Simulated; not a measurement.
Species: No3+. Configuration: [Xe] 4f14 5d10 5f13 6s1.5 6p6 7s0.5 (fractional occupations, a model configuration).

All-electron calculation, scalar-relativistic Kohn-Sham, TASK exchange with Perdew-Wang LDA correlation, spin-polarised, spherical densities, finite nucleus; open shells are filled with parallel spins first (spin-orbit coupling, left out, can overturn this in heavy ions); meta-GGA in the generalised Kohn-Sham scheme; Fermi nuclear charge, rms radius 5.9 fm (estimated from 0.836 A^(1/3) + 0.57 fm). Program: a radial shooting solver on a logarithmic mesh with Libxc functionals.

Energy parts (eV):
part                       energy
total                  -994326.90
kinetic                1228881.55
electron-nucleus      -2569354.84
Hartree                 361549.16
exchange-correlation    -15402.77

Orbitals (lengths in bohr, moments of r in powers of bohr):
orbital  occ.  eigenvalue (eV)      <r^2>   <1/r>      <r>
1s up       1        -150152.7  0.0001928   149.8  0.01162
1s down     1        -150152.6  0.0001928   149.8  0.01162
2s up       1        -29332.73   0.002840   35.41  0.04871
2s down     1        -29332.68   0.002840   35.41  0.04871
2p up       3        -23357.92   0.002709   27.62  0.04693
2p down     3        -23357.87   0.002709   27.62  0.04693
3s up       1        -7684.740    0.01826   12.89   0.1261
3s down     1        -7684.468    0.01826   12.89   0.1261
3p up       3        -6060.796    0.02054   10.75   0.1329
3p down     3        -6060.503    0.02054   10.75   0.1329
3d up       5        -4868.222    0.01730   9.828   0.1217
3d down     5        -4867.977    0.01730   9.828   0.1217
4s up       1        -2103.199    0.08254   5.656   0.2704
4s down     1        -2102.975    0.08254   5.655   0.2704
4p up       3        -1573.368    0.09950   4.819   0.2960
4p down     3        -1573.160    0.09950   4.819   0.2960
4d up       5        -1117.055     0.1074   4.340   0.3057
4d down     5        -1116.819     0.1074   4.340   0.3057
4f up       7        -660.9613     0.1007   3.996   0.2946
4f down     7        -660.6387     0.1006   3.996   0.2946
5s up       1        -516.5736     0.3349   2.625   0.5472
5s down     1        -515.8299     0.3347   2.626   0.5470
5p up       3        -345.2286     0.4358   2.215   0.6229
5p down     3        -344.3060     0.4352   2.216   0.6225
5d up       5        -186.4222     0.5842   1.865   0.7170
5d down     5        -185.2808     0.5832   1.867   0.7163
6s up       1        -101.4656      1.586   1.124    1.191
6s down   0.5        -100.2210      1.596   1.121    1.195
6p up       3         -59.6759      2.459  0.8785    1.480
6p down     3         -58.6848      2.447  0.8769    1.478
5f up       7         -40.7043      1.172   1.337   0.9883
5f down     6         -39.3595      1.175   1.337   0.9892
7s up     0.5         -25.1374      9.031  0.4513    2.844

The highest occupied level is 7s up at -25.137 eV. Summed over all electrons, <r^2> = 49.60 bohr^2, which gives a Langevin (diamagnetic) susceptibility term of -39.3 x 10^-6 cm^3/mol. The density falls to 0.001 e/bohr^3 at r = 3.61 bohr.

Empty levels of this run are not shown, since the potential may be unsettled where no density lies.

Timing: the run behind this took 0.33 s (wall time) on one thread (processor not recorded).
